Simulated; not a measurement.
Values are calculated unless marked as measured or tabulated.
Ionisation of the astatine ion At+, [Hg] 6p4, to [Hg] 6p3 as the strength of local exchange is varied. Code: a radial shooting solver on a logarithmic mesh with Libxc functionals. Model: Dirac Kohn-Sham, Slater X-alpha exchange (alpha = 2/3 is LDA exchange), no correlation, spin-unpolarised, spherical densities, finite nucleus; open shells fill j = l - 1/2 first; Fermi nuclear charge, rms radius 5.5391 fm.

alpha  E(At+) (hartree)  exchange (hartree)  IE (eV)  -e of the level emptied (eV)  <r> of it (bohr)
0.603       -22860.6661           -355.9622   15.741                11.686 (6p3/2)             2.647
0.667       -22898.4782           -394.4026   16.421                12.319 (6p3/2)             2.607
0.795       -22974.2923           -471.6629   17.824                13.632 (6p3/2)             2.533
0.831       -22995.6606           -493.4834   18.228                14.013 (6p3/2)             2.513
0.92        -23048.5738           -547.6001   19.247                14.973 (6p3/2)             2.465
1.003       -23098.0300           -598.2885   20.220                15.895 (6p3/2)             2.423

NIST Atomic Spectra Database: 17.88 eV (semi-empirical). The Delta-SCF value meets it near alpha = 0.80. Spin polarisation and multiplet splitting are left out, so open shells lie too high by an amount that depends on their filling.

Beside tabulated values, note that spin-unpolarised runs miss the spin-polarisation part of the exchange energy of open shells.

Run times: 12 timed runs behind this took 0.17 to 0.18 s of wall time each (median 0.17 s), on one thread (processor not recorded).
